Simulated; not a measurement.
All-electron atom: the iron ion Fe3+ in [Ar] 3d3 4p2 (not the ground configuration).

All-electron calculation, scalar-relativistic Kohn-Sham, AM05, spin-unpolarised, spherical densities, finite nucleus; Fermi nuclear charge, rms radius 3.7377 fm. Program: a radial shooting solver on a logarithmic mesh with Libxc functionals.

Energy parts (hartree):
total: -1266.33073
kinetic: 1281.18896
electron-nucleus: -2983.34414
Hartree: 487.27557
exchange-correlation: -51.45112

Orbitals (lengths in bohr, moments of r in powers of bohr; <r^-3> diverges for s and p1/2):
orbital  occ.  eigenvalue (hartree)      <r>     <r^2>   <1/r>  <r^-3>
1s          2             -258.8662  0.05854  0.004609   25.94       -
2s          2             -32.35522   0.2673   0.08438   5.549       -
2p          6             -27.92266   0.2358   0.06832   5.447   479.2
3s          2              -5.51794   0.7878    0.7128   1.800       -
3p          6              -4.24967   0.8173    0.7804   1.680   65.88
3d          3              -2.24035   0.8850    0.9616   1.427   6.797
4s          0              -1.38754    2.092     4.925  0.6382       -
4p          2              -1.08974    2.344     6.205  0.5639   8.990
4d          0              -0.67369    3.010     10.34  0.4365  0.8005

The highest occupied level is 4p at -29.653 eV. The configuration is held as typed, so some empty levels lie below it. The density falls to 0.001 e/bohr^3 at r = 3.81 bohr.

Timing: the calculation behind this took 0.11 s (wall time) on one thread (processor not recorded).
